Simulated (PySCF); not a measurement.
Isomers of C3H12AsB, from PBE0-D3(BJ)/def2-SVP geometry optimisation, gas phase in PySCF 2.14.0. One conformer each, no zero-point energy, no frequencies.

Question: Which is lowest in electronic energy at this level?
A. B(AsMe3)H3, `[H]B([H])([H])<-[As](C)(C)C`: A = 3169, B = 2847, C = 2846 MHz, dipole 5.23 D
B. `[CH3:1][CH2:2][CH2:3][BH2-:4][AsH3+:5]` with C1–C2–C3–B4 -64°, C2–C3–B4–As5 82°: A = 5238, B = 1476, C = 1238 MHz, dipole 3.37 D
C. `[BH3-:1][AsH2+:2][CH2:3][CH2:4][CH3:5]` with B1–As2–C3–C4 180°, As2–C3–C4–C5 180°: A = 10399, B = 1236, C = 1152 MHz, dipole 5.02 D

Answer: A. That is B(AsMe3)H3, `[H]B([H])([H])<-[As](C)(C)C`, 12.7 kcal/mol below the next.

| SMILES | mapped SMILES | E (Eh) | relative (kcal/mol) | relative (kJ/mol) | dipole (D) |
| --- | --- | --- | --- | --- | --- |
| [H]B([H])([H])<-[As](C)(C)C | – | -2381.43223 | 0.0 | 0.0 | 5.23 |
| [BH3-][AsH2+]CCC | [BH3-:1][AsH2+:2][CH2:3][CH2:4][CH3:5] | -2381.41201 | 12.7 | 53.1 | 5.02 |
| CCC[BH2-][AsH3+] | [CH3:1][CH2:2][CH2:3][BH2-:4][AsH3+:5] | -2381.40783 | 15.3 | 64.1 | 3.37 |

Cost: 3 timed runs behind this (PBE0-D3(BJ)/def2-SVP geometry optimisation; inputs of 17 atoms) took 64 to 76 s of wall time each, on one thread of Arm Neoverse V1 (where recorded). Some hosts were shared with other jobs, which can slow a run.
